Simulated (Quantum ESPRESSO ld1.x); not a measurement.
Results of a calculation; reference values are marked as such.
No52+, 50 electrons, occupied as [Kr] 4d10 4f3 7f1 (not the ground configuration).

Level of theory: scalar-relativistic Kohn-Sham, LDA (Slater exchange, Perdew-Zunger correlation), spin-unpolarised, spherical densities, point nucleus (ld1.x of Quantum ESPRESSO 7.5).

Energy parts (eV):
| part | energy |
|---|---|
| total | -942785.0 |
| kinetic | 1185078.8 |
| electron-nucleus | -2318029.4 |
| Hartree | 202246.0 |
| exchange-correlation | -12080.3 |

Orbitals (lengths in bohr, moments of r in powers of bohr; <r^-3> diverges for s and p1/2):
1s: occ. 2; eigenvalue (eV) -152960.846; <r^2> 0.0001916
2s: occ. 2; eigenvalue (eV) -31883.038; <r^2> 0.002825
2p: occ. 6; eigenvalue (eV) -25837.001; <r^-3> 74810; <r^2> 0.002706
3s: occ. 2; eigenvalue (eV) -10175.837; <r^2> 0.01799
3p: occ. 6; eigenvalue (eV) -8529.852; <r^-3> 19220; <r^2> 0.02019
3d: occ. 10; eigenvalue (eV) -7358.468; <r^-3> 1915; <r^2> 0.01690
4s: occ. 2; eigenvalue (eV) -4379.425; <r^2> 0.07491
4p: occ. 6; eigenvalue (eV) -3804.535; <r^-3> 6158; <r^2> 0.08728
4d: occ. 10; eigenvalue (eV) -3344.690; <r^-3> 599.8; <r^2> 0.08902
4f: occ. 3; eigenvalue (eV) -2937.017; <r^-3> 148.9; <r^2> 0.07482
7f: occ. 1; eigenvalue (eV) -851.073; <r^-3> 20.31; <r^2> 1.487

The highest occupied level is 7f at -851.07 eV. The density falls to 0.001 e/bohr^3 at r = 1.97 bohr.

Run time: the calculation behind this took 1.5 s of wall time on one thread (processor not recorded).
